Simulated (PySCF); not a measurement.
## From a computed spectrum to the compound

A species of 7 atoms with charge 0 has these harmonic modes (BP86, small Gaussian bases with core potentials, PySCF 2.14.0):

| cm⁻¹ | km/mol | symmetry |
| --- | --- | --- |
| 35 | 31.4 | a1 |
| 43 | 7.6 | e |
| 43 | 7.6 | e |
| 114 | 1.8 | e |
| 114 | 1.8 | e |
| 128 | 0.0 | a2 |
| 130 | 11.7 | a1 |
| 201 | 0.3 | e |
| 201 | 0.3 | e |
| 330 | 11.6 | a1 |
| 348 | 132.7 | e |
| 348 | 132.7 | e |
| 2152 | 148.7 | e |
| 2152 | 148.7 | e |
| 2156 | 8.0 | a1 |

**Question.** Which species is it, and in which structure?

**Answer.** La(CN)3 (singlet):
```xyz
7

La    0.0000    0.0000   -0.2350
C     2.4089    0.0000    0.3277
N     3.5788    0.0000    0.4961
C    -1.2045    2.0862    0.3277
N    -1.7894    3.0993    0.4961
C    -1.2045   -2.0862    0.3277
N    -1.7894   -3.0993    0.4961
```
Ideal gas at 298.15 K and 1 bar: S = 442.9 J/(mol K), Cp = 125.9 J/(mol K), H − H(0 K) = 29.8 kJ/mol (rigid rotor, harmonic modes, spin degeneracy alone; the modes under 60 cm⁻¹ make these uncertain). 
 Other answers can fit too; this one was computed.

Timing: the PySCF run behind this (7 atoms in its input) took 40 s of wall time on 2 threads of AMD EPYC 9R45 (Zen 5). The host was shared, so the time is rough.
